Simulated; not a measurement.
Start from `BOC[SiH3]` and change one atom or group to get `B[SiH2]OC[SiH3]`.

PBE0-D4/def2-TZVP geometries, multiplicity 1. Each molecule was computed in one conformer, which needn't be the lowest.

```csv
property,`BOC[SiH3]`
LUMO energy (PBE0/def2-TZVPP) / eV,-0.48
size of the dipole moment (B3LYP/def2-TZVPP) / D,1.48
HOMO–LUMO gap (PBE/def2-TZVPP) / eV,5.73
size of the dipole moment (ωB97M-V/def2-TZVPP) / D,1.49
HOMO energy (B3LYP/def2-TZVPP) / eV,-8.32
HOMO–LUMO gap (PBE0/def2-TZVPP) / eV,8.06
```

Q: What does the change do to each property? (Estimate.)

A: Computed: 
```json
{"property": "LUMO energy (PBE0/def2-TZVPP) / eV", "`B[SiH2]OC[SiH3]`": "-2.51", "shift": "-2.03"}
{"property": "size of the dipole moment (B3LYP/def2-TZVPP) / D", "`B[SiH2]OC[SiH3]`": "1.23", "shift": "-0.25"}
{"property": "HOMO–LUMO gap (PBE/def2-TZVPP) / eV", "`B[SiH2]OC[SiH3]`": "2.91", "shift": "-2.82"}
{"property": "size of the dipole moment (ωB97M-V/def2-TZVPP) / D", "`B[SiH2]OC[SiH3]`": "1.24", "shift": "-0.25"}
{"property": "HOMO energy (B3LYP/def2-TZVPP) / eV", "`B[SiH2]OC[SiH3]`": "-7.60", "shift": "0.72"}
{"property": "HOMO–LUMO gap (PBE0/def2-TZVPP) / eV", "`B[SiH2]OC[SiH3]`": "5.29", "shift": "-2.77"}
```

With PBE0 the HOMO rises by 0.73 eV and the LUMO falls by 2.03 eV, so the gap narrows by about 2.76 eV. PBE moves the HOMO by 0.75 eV and ωB97M-V by 0.78 eV. Dipoles are sizes alone; their direction can turn.

B3LYP here is the variant with VWN-RPA as its local correlation; programs differ in this.

Positive LUMOs are unbound, so they and the gaps depend on the basis.

Wall times of runs on species here (11 to 14 atoms): PBE0-D4/def2-TZVPP single point (2 runs), 3.6 to 3.9 s each on 2 to 4 threads; B97M-V/def2-TZVPP single point, 13 s on 2 threads; wB97M-V/def2-TZVPP single point (2 runs), 14 to 15 s each on 2 to 4 threads; PBE0-D4/def2-TZVP relaxation (2 runs), 38 to 66 s each on 2 to 4 threads; PBE0-D4/def2-TZVP vibrational analysis, 2.8 min on 2 threads. They ran on Arm Neoverse V1 or Arm Neoverse V2. The hosts were shared, and the program was a development build.
